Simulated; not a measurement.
Reactions of `OC[SiH2]O[SiH3]`.

Gas-phase electronic energies from the program, PBE0-D4/def2-TZVP geometries. CCSD(T)/CBS adds triple-zeta CCSD(T) − MP2 to the extrapolated MP2 energy (def2 sets, frozen cores). This one scheme is used for every species. DFT in def2-TZVPP. B3LYP here is the variant with VWN-RPA as its local correlation; programs differ in this. def2 core potentials past Kr. For Ge, Sc, Te outer-core shells are correlated without core-valence functions, which leaves a few kJ/mol of doubt a bond. Scalar relativity is left out up to krypton. One conformer a species, not always the lowest.

| reaction | CCSD/CBS(def2) (kJ/mol) | B2PLYP (kJ/mol) | B3LYP-D4 (kJ/mol) | CCSD(T)/CBS(def2) (kJ/mol) |
| --- | --- | --- | --- | --- |
| `OC[SiH2]O[SiH3]` + `C#[C][GeH3]` → `C#C[SiH2]CO` + `[SiH3][O][GeH3]` | 58 | 53 | 53 | 56 |
| `OC[SiH2]O[SiH3]` + H₂S → `OCS` + disiloxane | 40 | 36 | 41 | 40 |
| `OC[SiH2]O[SiH3]` + `O[SiH2]C[TeH]` → `OC[SiH2][SiH2]O` + `[SiH3]OC[TeH]` | 239 | 229 | 221 | 235 |
| `OC[SiH2]O[SiH3]` + `[NH2][Sc]([Cl])[Cl]` → `N[SiH2]CO` + `[SiH3][O][Sc]([Cl])[Cl]` | -29 | -29 | -25 | -31 |
| `OC[SiH2]O[SiH3]` + `CS[SiH](O)S` → `CS[SiH2]O[SiH3]` + `OC[SiH](O)S` | -2 | -2 | -3 | -3 |

Largest T1 diagnostic: 0.014, for `[SiH3][O][Sc]([Cl])[Cl]`.

Wall-clock times of runs on species here (3 to 13 atoms): PBE0-D4/def2-TZVPP single point (16 runs), 0.25 to 5.5 s each; CCSD(T)/def2-TZVPP single point (16 runs), 0.3 s to 7.9 min each. They ran on 2 to 4 threads of various AMD EPYC, Arm Neoverse and Intel Xeon processors (where recorded). Some hosts were shared, so the times are rough. The program was a development build.
